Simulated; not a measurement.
```xyz
10

C     0.757    2.057    1.387
C     0.163    1.758    0.231
Zn   -0.183   -0.057   -0.357
Si   -0.589   -2.291   -1.042
H     0.944    3.084    1.700
H     1.093    1.296    2.088
H    -0.129    2.606   -0.390
H    -1.626   -2.957   -0.201
H    -1.068   -2.363   -2.454
H     0.639   -3.134   -0.961
```

The species carries charge 0 and has multiplicity 1.

Q: List the PBE0/def2-TZVPP orbital energies in eV. (Estimate.)

A: Computed: Occupied: -9459.12, -1802.11, -1152.67, -1015.01, -1015.00, -1014.93, -278.20, -277.91, -144.48, -133.38, -99.13, -99.13, -99.12, -89.20, -89.19, -89.03, -21.05, -15.89, -14.93, -14.47, -14.46, -14.43, -14.38, -14.11, -12.48, -11.06, -9.51, -9.51, -8.85, -7.77, -7.12. Lowest empty: -1.15, -0.91, 0.15, 0.58, 1.56, 1.77, 1.97, 2.01.
